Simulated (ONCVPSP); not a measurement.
# Cutoff test, Po (Z = 84), ONCV

polonium (Po), optimised norm-conserving Vanderbilt (ONCV), made with ONCVPSP 4.0.1 (PBEsol, scalar-relativistic). Core [Xe] 4f14 5d10, reference 6s2 6p4. Waves: 6s: rc 1.75 bohr, ncon 3, nbas 7, qcut 3.4 1/bohr, 1 projector; 6p: rc 1.75 bohr, ncon 5, nbas 10, qcut 4.3 1/bohr, local; d scattering state at 0.04 Ha: rc 2.40 bohr, ncon 4, nbas 8, qcut 4.6 1/bohr, 3 projectors, debl 0.6 Ha. Local part: the p channel. Core correction: Teter function, fcfact 4.5, rcfact 1.2.

Q: For each optimised wave give the share of its norm inside rc, the residual kinetic energy above qcut (Ha) and the cutoffs (Ha) for errors of 10, 1, 0.1 and 0.01 mHa per electron.

A:

```tsv
wave	norm inside rc	residual KE	10 mHa	1 mHa	0.1 mHa	0.01 mHa
6s	0.351	6.4e-03	5.3	20.0	43.3	80.1
6p	0.124	1.5e-02	18.0	99.4	113.8	127.0
d projector 1	0.009	6.8e-05	0.5	6.3	9.9	36.2
d projector 2	0.129	1.5e-03	1.8	13.7	50.6	61.4
d projector 3	0.133	5.7e-03	9.1	21.3	64.9	79.8
```

The occupied waves need 99 Ha and 114 Ha for 1 and 0.1 mHa. Rows with under 1 % of the norm inside rc give no meaningful cutoff. Note: ghosts flagged at negative energy: s at -184.9 eV, d at -32.0 eV; GHOST(+) flags only above 600 eV. A true bound ghost makes a file unfit for plane-wave use.

Run time: the ONCVPSP run behind this took 4.1 s (wall time) on one thread (processor not recorded).
